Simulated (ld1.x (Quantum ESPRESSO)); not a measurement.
**Building the RRKJ potential for Lr (Z = 103) (PW91, fully relativistic).**

Lr, norm-conserving RRKJ (Kleinman–Bylander form), made with ld1.x (Quantum ESPRESSO) 7.5 (PW91, fully relativistic). Core [Xe] 4f14 5d10, reference 5f14 6s2 6p6 6d0 7s2 7p1. Waves: 6s (bound): rc 1.20 bohr; 6p (bound): rc 1.80 bohr; 6d (bound, empty): rc 2.65 bohr; 5f (bound): rc 1.25 bohr. Local part: all-electron potential smoothed inside 0.95 bohr (lloc = -1). Core correction: none. rho0 = 0.001.

Open shells are filled in proportion to 2j + 1 (rel_dist='average').

Occupied shells without a wave of their own: 7p, 7s. They enter only through the test configuration that unscreens the potential.

All-electron outer shells of the reference configuration (PW91, scalar-relativistic, ld1.x):

| shell | level (eV) | outermost node (bohr) | outermost maximum (bohr) |
| --- | --- | --- | --- |
| 5p | -321.96 | 0.34 | 0.58 |
| 5d | -160.65 | 0.36 | 0.64 |
| 6s | -73.76 | 0.62 | 1.07 |
| 6p | -32.41 | 0.72 | 1.32 |
| 5f | -14.37 | 0.35 | 0.76 |
| 7s | -6.63 | 1.40 | 2.83 |
| 6d | -3.01 | 0.86 | 2.02 |
| 7p | -1.92 | 1.84 | 4.22 |

Q: Does this generation succeed?

A: No. ld1.x (Quantum ESPRESSO) 7.5 stopped with "run_pseudo: Errors in PS-KS equation": the pseudo-atom solver did not find the valence states with the expected number of nodes, which is the usual sign of a ghost state. Before that it printed "Warning: n=2, l=0 expected 1 nodes, found 2".

The calculation behind this lasted 1.4 s of wall time on one thread (processor not recorded).
